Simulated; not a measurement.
CH6F2Si, closed shell: at a first-order saddle point.

Input (in.yaml):

```yaml
crystal:
  periodic: [false, false, false]
  atoms:
    - {symbol: Si, position_ang: [-0.647480, -0.354086, -0.651849]}
    - {symbol: C, position_ang: [0.659759, 0.272938, 0.904100]}
    - {symbol: F, position_ang: [-0.036892, -1.222457, -1.843352]}
    - {symbol: F, position_ang: [-1.019355, -1.602683, 0.306648]}
    - {symbol: H, position_ang: [-1.951799, 0.323727, -0.676664]}
    - {symbol: H, position_ang: [0.454254, 0.778677, -0.326225]}
    - {symbol: H, position_ang: [0.025097, 0.968098, -1.384473]}
    - {symbol: H, position_ang: [-0.071600, 0.371456, 1.704038]}
    - {symbol: H, position_ang: [1.228993, -0.651076, 1.001544]}
    - {symbol: H, position_ang: [1.359122, 1.115505, 0.966334]}
basis:
  gaussian: {orbitals: def2-TZVPP}
hamiltonian: {xc: r2scan, dispersion: d4}
```

Launched with

```bash
dft run in.yaml --threads 4 --pin off --events-out ev --progress --plain --max-ram 9574MiB
```

Output of the program:

```
Functional definition: r2SCAN
  name "r2SCAN"
  cite "Furness, Kaplan, Ning, Perdew & Sun, J. Phys. Chem. Lett. 11, 8208 (2020) doi:10.1021/acs.jpclett.0c02405"
  cite "Furness, Kaplan, Ning, Perdew & Sun, J. Phys. Chem. Lett. 11, 9248 (2020) doi:10.1021/acs.jpclett.0c03077"
  parent r2scan
  parameter k0 = 0.174
  parameter k1 = 0.065
  parameter a1 = 4.9479
  exchange = r2scan_x(k0 = k0, k1 = k1, a1 = a1)
  correlation = r2scan_c
1134 factors; their error is unknown
mean field evaluation 1: about -14438.6339 eV, gradient 6.6e1 eV
mean field evaluation 2: about -14429.3129 eV, gradient 9.4e1 eV
mean field evaluation 4: about -14446.4982 eV, gradient 5.2e0 eV
mean field evaluation 8: about -14446.5572 eV, gradient 1.0e-1 eV
mean field evaluation 16: about -14446.5293 eV, gradient 2.1e-4 eV
mean field -14446.52927056 eV, -530.9001584839 hartree, gradient 8.3e-6 eV, S^2 0.000000; 0 other end points of the search recorded, 0 dependent functions left out
reference -14446.52928125 eV, -530.9001588767 hartree; 22, 22 occupied and 197, 197 virtual orbitals, 1134 factors
Total energy: -14446.56724645 eV, -530.9015540722 hartree
```

The run took about 3.1 s on 4 CPU threads of an Arm Neoverse V1 (shared host).
